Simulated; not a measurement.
```yaml
crystal:
  periodic: [false, false, false]
  atoms:
    - {symbol: C, position_ang: [-0.661192, 1.983661, -1.134597]}
    - {symbol: S, position_ang: [0.817765, 1.780228, -0.085678]}
    - {symbol: Zn, position_ang: [0.661770, -0.297450, 0.534292]}
    - {symbol: C, position_ang: [0.549087, -2.144541, 1.102572]}
    - {symbol: H, position_ang: [-0.636741, 1.325152, -2.002019]}
    - {symbol: H, position_ang: [-1.581136, 1.820538, -0.574467]}
    - {symbol: H, position_ang: [-0.652990, 3.015076, -1.487065]}
    - {symbol: H, position_ang: [1.405899, -2.402726, 1.729022]}
    - {symbol: H, position_ang: [-0.361317, -2.316511, 1.680639]}
    - {symbol: H, position_ang: [0.542053, -2.814527, 0.240200]}
basis:
  gaussian: {orbitals: STO-3G}
magnetization: {spin_polarized: true, initial_magnetization: 2}
hamiltonian: {xc: {name: B3LYP-D3}}
output: {forces: true}
```

```sh
$ dft run in.yaml --threads 4 --pin off --events-out ev --progress --plain --max-ram 10444MiB
```

Task: How does the program answer? (Estimate.)

Result: The calculation gave: The program refused the input.
```
Error: YAML parse error: error: line 17 column 19: hamiltonian.xc: no functional is named "B3LYP-D3"; the names, which are not case-sensitive, are SVWN5, SPW92, PBE, PBE0, PBEsol, revPBE, revPBE0, RPBE, rPW86-PBE, HSE06, wPBEh, LC-wPBE, HISS, HF, BLYP, B3LYP, B3LYP5, BHLYP, CAM-B3LYP, r2SCAN, r2SCANh, r2SCAN0, r2SCAN50, B97, wB97, wB97X, wB97X-V, B97M-V, wB97M-V, B2PLYP, B2GP-PLYP, PBE0-DH, PBE-QIDH
15 |   gaussian: {orbitals: STO-3G}
16 | magnetization: {spin_polarized: true, initial_magnetization: 2}
17 | hamiltonian: {xc: {name: B3LYP-D3}}
18 | output: {forces: true}
```

HSE06 is defined as in plane-wave codes.
